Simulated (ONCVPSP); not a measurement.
**Before and after: ONCV potential for Pa**

| Quantity | Value |
| --- | --- |
| Element | Pa |
| Generator | ONCVPSP 4.0.1 |
| Type | optimised norm-conserving Vanderbilt (ONCV) |
| Functional | LDA (Perdew-Wang 92) |
| Relativity | fully relativistic |
| Frozen core | [Xe] 4f14 5d10 6s2 |
| Valence charge | 11 |
| Reference configuration | 5f2 6p6 6d1 7s1.75 7p0.25 |
| Partial waves | 7s: rc 3.35 bohr, ncon 3, nbas 6, qcut 1.7 1/bohr, 1 projector; 6p+7p: rc 2.45 bohr, ncon 4, nbas 7, qcut 5 1/bohr, 2 projectors; 6d: rc 3.40 bohr, ncon 4, nbas 9, qcut 5.6 1/bohr, 3 projectors, debl 1.3 Ha; 5f: rc 1.25 bohr, ncon 4, nbas 8, qcut 9.4 1/bohr, 2 projectors, debl 3.4 Ha |
| Local potential | polynomial inside 0.80 bohr (lpopt 5, dvloc0 2 Ha) |
| Core correction | polynomial model core, fcfact 0.45 |

Open shells are filled in proportion to 2j + 1.

Change: reference 5f2 6p6 6d1 7s1.75; wave 6p+7p: rc 2.45 bohr, ncon 4, nbas 7, qcut 5 1/bohr, 2 projectors becomes 6p: rc 2.45 bohr, ncon 4, nbas 7, qcut 5 1/bohr, 2 projectors, debl 2.8 Ha.

Cutoffs: the cutoffs (Ha) at which the residual kinetic energy of the hardest occupied pseudo-wave falls to 1 and 0.1 mHa per electron; they do not see the model core or the augmentation charge, which bear on the density cutoff. Errors are all-electron minus pseudo energies relative to the spin-unpolarised reference configuration.

**Question.** What does the change do?

**Answer.** The potential gets neither clearly harder nor softer (59 Ha and 161 Ha → 59 Ha and 161 Ha); both files keep a bound ghost (d, f, p, s); the range in which the p3/2 phases agree widens (upper end 3.6 → 4.7).

| quantity | base | changed |
| --- | --- | --- |
| cutoff, loose | 59 Ha | 59 Ha |
| cutoff, tight | 161 Ha | 161 Ha |
| loose cutoff by channel | s 1.9 Ha, p 8.9 Ha, d 4.9 Ha, f 59 Ha | s 2.0 Ha, p 8.9 Ha, d 4.9 Ha, f 59 Ha |
| bound ghosts | s, p3/2, d5/2, p1/2, d3/2, f5/2 | s, p3/2, d5/2, p1/2, d3/2, f5/2 |
| GHOST(+) flags under 300 eV | p3/2 at 116.4 eV | none |
| largest error over its own tests, meV | -13 | -152 |
| s: phases at 3.39 bohr within 0.05 rad from the reference energy up to (Ha; the scan ends near 5) | 1.6 | 1.6 |
| p3/2: phases at 2.49 bohr within 0.05 rad from the reference energy up to (Ha; the scan ends near 5) | 3.6 | 4.7 |
| p1/2: phases at 2.49 bohr within 0.05 rad from the reference energy up to (Ha; the scan ends near 5) | 4.0 | 4.7 |
| d5/2: phases at 3.46 bohr within 0.05 rad from the reference energy up to (Ha; the scan ends near 5) | to the end of the scan | to the end of the scan |
| d3/2: phases at 3.46 bohr within 0.05 rad from the reference energy up to (Ha; the scan ends near 5) | to the end of the scan | to the end of the scan |
| f7/2: phases at 1.27 bohr within 0.05 rad from the reference energy up to (Ha; the scan ends near 5) | to the end of the scan | to the end of the scan |
| f5/2: phases at 1.27 bohr within 0.05 rad from the reference energy up to (Ha; the scan ends near 5) | to the end of the scan | to the end of the scan |
| rms error of d²Exc/dni dnj with the model core, mHa | 2.17 | 2.73 |

 A true bound ghost makes a file unfit for plane-wave use even where its test errors are small: the radial tests pick states by their node count and pass the ghost by.

Time and hardware: of two timed runs behind this, the shorter took 8.1 s of wall time and the longer 9.7 s, on one thread (processor not recorded).
